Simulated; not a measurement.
Consider the ligand exchange at a B–Te bond: `OB(O)[TeH]` + `CC[TeH]` → `CC[Te]B(O)O` + H₂Te.

Computed with an electronic-structure code on PBE0-D4/def2-TZVP structures; ΔE is electronic, products minus reactants. CCSD(T)/CBS is the MP2 limit (def2-TZVPP, def2-QZVPP) plus CCSD(T) − MP2 in def2-TZVPP, frozen cores. DFT in def2-TZVPP. B3LYP here is the variant with VWN-RPA as its local correlation; programs differ in this. Elements past krypton have def2 core potentials. For Te outer-core shells are correlated without core-valence functions, which leaves a few kJ/mol of doubt a bond. One conformer a species, not always the lowest.

| level | ΔE (kcal/mol) |
| --- | --- |
| PBE0-D4 | -1.8 |
| r2SCAN | -1.4 |
| PBE0 | -1.1 |
| B3LYP | -0.9 |
| CCSD(T)/def2-TZVPP | -2.4 |
| HF/def2-QZVPP | -0.1 |
| MP2/def2-QZVPP | -2.1 |
| MP2/CBS(def2) | -1.9 |

What does CCSD(T)/CBS give? (An estimate is asked.)

The calculation gave: -1.9 kcal/mol. The listed levels differ from it by 0.1, 0.5, 0.8, 1.0, -0.5, 1.8, -0.2, 0.0 kcal/mol.

Largest T1 diagnostic among the species: 0.012.

In def2-TZVPP, CCSD(T) changes the Hartree–Fock value by −2.1 kcal/mol (the triples alone add −0.3 kcal/mol) and MP2 changes it by −2.1 kcal/mol. The D4 term adds −1.1 kcal/mol with B3LYP and −0.7 kcal/mol with PBE0; it sums over pairs of atoms, weighted by their polarisabilities, and B3LYP, whose exchange is more repulsive, gets the larger term.

CCSD(T)/CBS has its own doubt, a few kJ/mol and more with outer-core shells, so smaller differences from it don't rank the levels.

Wall-clock times of runs on species here (3 to 13 atoms): PBE0-D4/def2-TZVPP single point (4 runs), 0.25 to 6.5 s each on 2 threads, plus one NVIDIA H100 GPU for one of the runs; PBE0-D4/def2-TZVP vibrational analysis (3 runs), 1.5 s to 2 min each on 2 threads. The processor was AMD EPYC 7R13 (where recorded). Some hosts and some GPUs were shared, so the times are rough. The program was a development build.
